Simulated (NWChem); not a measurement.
System: C$_{6}$H$_{5}$CuO; SMILES of its parts [O+]#[C-]->[Cu+].c1cc[cH-]c1

Excerpt of the output:

```
             Northwest Computational Chemistry Package (NWChem) 7.3.0
             --------------------------------------------------------

                             Geometry "geometry" -> ""
                             -------------------------

 Output coordinates in angstroms (scale by  1.889725989 to convert to a.u.)

  No.       Tag          Charge          X              Y              Z
 ---- ---------------- ---------- -------------- -------------- --------------
    1 Cu                  29.0000     0.00000000     0.00000000    -0.34636400
    2 C                    6.0000    -0.97317700    -0.72612500     1.41787100
    3 C                    6.0000    -0.99131400     0.70116100     1.41787100
    4 C                    6.0000     0.36051100     1.15946600     1.41787100
    5 C                    6.0000     1.21412200     0.01542800     1.41787100
    6 C                    6.0000     0.38985800    -1.14993100     1.41787100
    7 H                    1.0000    -1.84001700    -1.37288300     1.45153300
    8 H                    1.0000    -1.87428500     1.32571600     1.45153300
    9 H                    1.0000     0.68164500     2.19222000     1.45153300
   10 H                    1.0000     2.29556500     0.02915000     1.45153300
   11 H                    1.0000     0.73709200    -2.17420400     1.45153300
   12 O                    8.0000     0.00000000     0.00000000    -3.24839100
   13 C                    6.0000     0.00000000     0.00000000    -2.09837500

 Effective nuclear repulsion energy (a.u.)     565.8314980425

                              NWChem Property Module
                              ----------------------

  itol2e modified to match energy
  convergence criterion.

                                 NWChem DFT Module
                                 -----------------

 Summary of "ao basis" -> "ao basis" (spherical)
 ------------------------------------------------------------------------------
       Tag                 Description            Shells   Functions and Types
 ---------------- ------------------------------  ------  ---------------------
 Cu                         def2-svp                11       31   5s3p2d1f
 C                          def2-svp                 6       14   3s2p1d
 H                          def2-svp                 3        5   2s1p
 O                          def2-svp                 6       14   3s2p1d

  itol2e modified to match energy
  convergence criterion.

            General Information
            -------------------
          SCF calculation type: DFT
          Wavefunction type:  closed shell.
          No. of atoms     :    13
          No. of electrons :    78
           Alpha electrons :    39
            Beta electrons :    39
          Charge           :     0
          Spin multiplicity:     1
          Use of symmetry is: off; symmetry adaption is: off
          Maximum number of iterations: 150
          AO basis - number of functions:   154
                     number of shells:    68
          Convergence on energy requested:  1.00D-07
          Convergence on density requested:  1.00D-05
          Convergence on gradient requested:  5.00D-04

              XC Information
              --------------
                         B3LYP Method XC Potential
                     Hartree-Fock (Exact) Exchange  0.200
                        Slater Exchange Functional  0.800 local
                    Becke 1988 Exchange Functional  0.720 non-local
              Lee-Yang-Parr Correlation Functional  0.810
                  VWN I RPA Correlation Functional  0.190 local

             Grid Information
             ----------------
          Grid used for XC integration:  fine
          Radial quadrature: Mura-Knowles
          Angular quadrature: Lebedev.
          Tag              B.-S. Rad. Rad. Pts. Rad. Cut. Ang. Pts.
          ---              ---------- --------- --------- ---------
          Cu                  1.35      140          10.0       974
          C                   0.70       70          11.0       590
          H                   0.35       60          11.0       590
          O                   0.60       70          13.0       590
          Grid pruning is: on
          Number of quadrature shells:   930
          Spatial weights used:  Erf1

      Superposition of Atomic Density Guess
      -------------------------------------

 Sum of atomic energies:       -1941.62163807

      Non-variational initial energy
      ------------------------------

 Total energy =   -1946.716031
 1-e energy   =   -3816.451936
 2-e energy   =    1303.904407
 HOMO         =      -0.277040
 LUMO         =      -0.022933

   convergence    iter        energy       DeltaE   RMS-Dens  Diis-err
 ---------------- ----- ----------------- --------- --------- ---------
 d= 0,ls=0.0,diis     1  -1946.6895943312 -2.51D+03  6.28D-02  2.65D+00
 d= 0,ls=0.0,diis     2  -1933.7351461034  1.30D+01  5.24D-02  1.66D+02
 d= 0,ls=0.0,diis     3  -1946.7108446249 -1.30D+01  5.83D-03  3.10D+00
 d= 0,ls=0.0,diis     4  -1946.9059980542 -1.95D-01  2.77D-03  9.18D-01
 d= 0,ls=0.0,diis     5  -1946.9772384342 -7.12D-02  1.43D-03  4.98D-02
  Resetting Diis
 d= 0,ls=0.0,diis     6  -1946.9797178779 -2.48D-03  7.16D-04  1.04D-02
 d= 0,ls=0.0,diis     7  -1946.9812427747 -1.52D-03  5.90D-04  8.83D-04
 d= 0,ls=0.0,diis     8  -1946.9802499563  9.93D-04  4.34D-04  1.29D-02
 d= 0,ls=0.0,diis     9  -1946.9813260743 -1.08D-03  7.34D-05  1.39D-04
 d= 0,ls=0.0,diis    10  -1946.9813416358 -1.56D-05  1.62D-05  1.06D-05
 d= 0,ls=0.0,diis    11  -1946.9813424939 -8.58D-07  4.54D-06  1.07D-06
 d= 0,ls=0.0,diis    12  -1946.9813425927 -9.87D-08  1.44D-06  4.68D-08

         Total DFT energy =    -1946.981342592672
      One electron energy =    -3824.826047527672
           Coulomb energy =     1422.119385695376
    Exchange-Corr. energy =     -110.106178802840
 Nuclear repulsion energy =      565.831498042463

 Numeric. integr. density =       77.999997034896

                       DFT Final Molecular Orbital Analysis
                       ------------------------------------

[...]

          -----------------------
          Electric field gradient
          -----------------------

 1 a.u. = 0.324123 10**(16) esu/cm**3  ( or statvolts/cm**2 ) = 0.97174 10**(22) v/m**2

 ------------------------------------------------------------
   Atom      X         Y         Z
 ------------------------------------------------------------
    1 Cu   0.00000   0.00000  -0.65453
 ------------------------------------------------------------

 Electric field gradient in molecular frame (a.u.)
         XX             YY             ZZ             XY             XZ             YZ
 ------------------------------------------------------------------------------------------
        0.022049       0.022048      -0.044097       0.000001      -0.000003      -0.000000

 Principal components (a.u.) and orientation
 of principal axis w.r.t. absolute frame                      Asymmetry parameter eta
 --------------------------------------------------------------------------------------
       -0.044097       0.022049       0.022048                       0.000025

        0.000038       0.840399      -0.541968
        0.000002       0.541968       0.840399
        1.000000      -0.000033       0.000019

 ------------------------------------------------------------
   Atom      X         Y         Z
 ------------------------------------------------------------
    2 C   -1.83904  -1.37218   2.67939
 ------------------------------------------------------------

 Electric field gradient in molecular frame (a.u.)
         XX             YY             ZZ             XY             XZ             YZ
 ------------------------------------------------------------------------------------------
        0.081134       0.082207      -0.163340      -0.001813       0.044022       0.032848

 Principal components (a.u.) and orientation
 of principal axis w.r.t. absolute frame                      Asymmetry parameter eta
 --------------------------------------------------------------------------------------
       -0.175174       0.091612       0.083561                       0.045961

       -0.168793       0.783654      -0.597825
       -0.125950       0.584407       0.801626
        0.977571       0.210605       0.000057

 ------------------------------------------------------------
   Atom      X         Y         Z
 ------------------------------------------------------------
    3 C   -1.87331   1.32500   2.67939
 ------------------------------------------------------------

 Electric field gradient in molecular frame (a.u.)
         XX             YY             ZZ             XY             XZ             YZ
 ------------------------------------------------------------------------------------------
        0.081039       0.082301      -0.163340       0.001783       0.044843      -0.031718

 Principal components (a.u.) and orientation
 of principal axis w.r.t. absolute frame                      Asymmetry parameter eta
 --------------------------------------------------------------------------------------
       -0.175174       0.091612       0.083562                       0.045956

       -0.171943       0.798025       0.577573
        0.121616      -0.564624       0.816339
        0.977571       0.210606       0.000031

 ------------------------------------------------------------
   Atom      X         Y         Z
 ------------------------------------------------------------
    4 C    0.68127   2.19107   2.67939
 ------------------------------------------------------------

 Electric field gradient in molecular frame (a.u.)
         XX             YY             ZZ             XY             XZ             YZ
 ------------------------------------------------------------------------------------------
        0.083230       0.080112      -0.163342      -0.001070      -0.016307      -0.052450

 Principal components (a.u.) and orientation
 of principal axis w.r.t. absolute frame                      Asymmetry parameter eta
 --------------------------------------------------------------------------------------
       -0.175175       0.091613       0.083562                       0.045958

        0.062525       0.290514       0.954826
        0.201108       0.933407      -0.297166
        0.977572      -0.210604       0.000063

 ------------------------------------------------------------
   Atom      X         Y         Z
 ------------------------------------------------------------
    5 C    2.29436   0.02915   2.67939
 ------------------------------------------------------------

 Electric field gradient in molecular frame (a.u.)
         XX             YY             ZZ             XY             XZ             YZ
 ------------------------------------------------------------------------------------------
        0.079780       0.083562      -0.163342      -0.000051      -0.054921      -0.000698

 Principal components (a.u.) and orientation
 of principal axis w.r.t. absolute frame                      Asymmetry parameter eta
 --------------------------------------------------------------------------------------
       -0.175175       0.091612       0.083562                       0.045953

        0.210583       0.977497      -0.012410
        0.002678       0.012117       0.999923
        0.977572      -0.210600      -0.000066

 ------------------------------------------------------------
   Atom      X         Y         Z
 ------------------------------------------------------------
    6 C    0.73672  -2.17305   2.67939
 ------------------------------------------------------------

 Electric field gradient in molecular frame (a.u.)
         XX             YY             ZZ             XY             XZ             YZ
 ------------------------------------------------------------------------------------------
        0.083170       0.080171      -0.163341       0.001153      -0.017636       0.052017

 Principal components (a.u.) and orientation
 of principal axis w.r.t. absolute frame                      Asymmetry parameter eta
 --------------------------------------------------------------------------------------
       -0.175174       0.091612       0.083562                       0.045951

        0.067625      -0.313509       0.947174
       -0.199451       0.925936       0.320719
        0.977572       0.210604      -0.000087

 ------------------------------------------------------------
   Atom      X         Y         Z
 ------------------------------------------------------------
    7 H   -3.47713  -2.59437   2.74300
 ------------------------------------------------------------

 Electric field gradient in molecular frame (a.u.)
         XX             YY             ZZ             XY             XZ             YZ
 ------------------------------------------------------------------------------------------
       -0.157937      -0.018317       0.176253      -0.234986       0.012240       0.009133

 Principal components (a.u.) and orientation
 of principal axis w.r.t. absolute frame                      Asymmetry parameter eta
 --------------------------------------------------------------------------------------
       -0.333720       0.176711       0.157009                       0.059035

        0.801134       0.023986      -0.598005
        0.597737       0.017905       0.801493
       -0.029932       0.999552      -0.000007

 ------------------------------------------------------------
   Atom      X         Y         Z
 ------------------------------------------------------------
    8 H   -3.54189   2.50524   2.74300
 ------------------------------------------------------------

 Electric field gradient in molecular frame (a.u.)
         XX             YY             ZZ             XY             XZ             YZ
 ------------------------------------------------------------------------------------------
       -0.169770      -0.006483       0.176254       0.231141       0.012468      -0.008819

 Principal components (a.u.) and orientation
 of principal axis w.r.t. absolute frame                      Asymmetry parameter eta
 --------------------------------------------------------------------------------------
       -0.333721       0.176711       0.157010                       0.059035

        0.816045       0.024440       0.577471
       -0.577213      -0.017280       0.816411
       -0.029932       0.999552      -0.000006

 ------------------------------------------------------------
   Atom      X         Y         Z
 ------------------------------------------------------------
    9 H    1.28812   4.14270   2.74300
 ------------------------------------------------------------

 Electric field gradient in molecular frame (a.u.)
         XX             YY             ZZ             XY             XZ             YZ
 ------------------------------------------------------------------------------------------
        0.113785      -0.290038       0.176253      -0.139008      -0.004534      -0.014583

 Principal components (a.u.) and orientation
 of principal axis w.r.t. absolute frame                      Asymmetry parameter eta
 --------------------------------------------------------------------------------------
       -0.333720       0.176711       0.157009                       0.059036

        0.296790      -0.008882       0.954901
        0.954473      -0.028584      -0.296923
        0.029932       0.999552      -0.000006

[...]
```

Level: B3LYP/def2-SVP. Coordinates come from a B3LYP/6-31G* (spherical d) optimisation. No frequency run checked for a minimum. NWChem prints the field gradient with the sign opposite to the second derivative of the potential.

Which NWChem input produces such a log?

This is not unique; one that fits is the input that was run:
```
start job
memory heap 200 mb stack 900 mb global 1100 mb
geometry units angstroms noautosym nocenter noautoz
  Cu     0.000000     0.000000    -0.346364
  C     -0.973177    -0.726125     1.417871
  C     -0.991314     0.701161     1.417871
  C      0.360511     1.159466     1.417871
  C      1.214122     0.015428     1.417871
  C      0.389858    -1.149931     1.417871
  H     -1.840017    -1.372883     1.451533
  H     -1.874285     1.325716     1.451533
  H      0.681645     2.192220     1.451533
  H      2.295565     0.029150     1.451533
  H      0.737092    -2.174204     1.451533
  O      0.000000     0.000000    -3.248391
  C      0.000000     0.000000    -2.098375
end
basis spherical
  Cu library def2-svp
  C library def2-svp
  H library def2-svp
  O library def2-svp
end
dft
  xc b3lyp
  iterations 150
end
property
  efieldgrad
end
task dft property
```
